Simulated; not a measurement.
The numbers below are computed, except where a source is named.
Task: No95+, 7 electrons, occupied as [He] 2s2 2p3. Level of theory: scalar-relativistic Kohn-Sham, r2SCAN, spin-polarised, spherical densities, finite nucleus; open shells are filled with parallel spins first (spin-orbit coupling, left out, can overturn this in heavy ions); meta-GGA in the generalised Kohn-Sham scheme; Fermi nuclear charge, rms radius 5.9 fm (estimated from 0.836 A^(1/3) + 0.57 fm) (a radial shooting solver on a logarithmic mesh with Libxc functionals). Some entries of the table are withheld. Estimate them.

| orbital | occ. | eigenvalue (hartree) | r(max) (bohr) | <r> (bohr) |
|---|---|---|---|---|
| 1s up | 1 | -5976.134 | (1) | 0.01159 |
| 1s down | 1 | -5972.006 | (2) | 0.01158 |
| 2s up | 1 | (3) | 0.04028 | 0.04761 |
| 2s down | 1 | (4) | 0.04032 | 0.04770 |
| 2p up | 3 | (5) | 0.03534 | 0.04541 |
| 2p down | 0 | (6) | 0.03542 | 0.04554 |

Result: 
(1) 1s up r(max) (bohr): 0.006625
(2) 1s down r(max) (bohr): 0.006623
(3) 2s up eigenvalue (hartree): -1493.305
(4) 2s down eigenvalue (hartree): -1486.430
(5) 2p up eigenvalue (hartree): -1275.702
(6) 2p down eigenvalue (hartree): -1267.994

The run behind this needed 0.08 s (wall time) on one thread (processor not recorded).
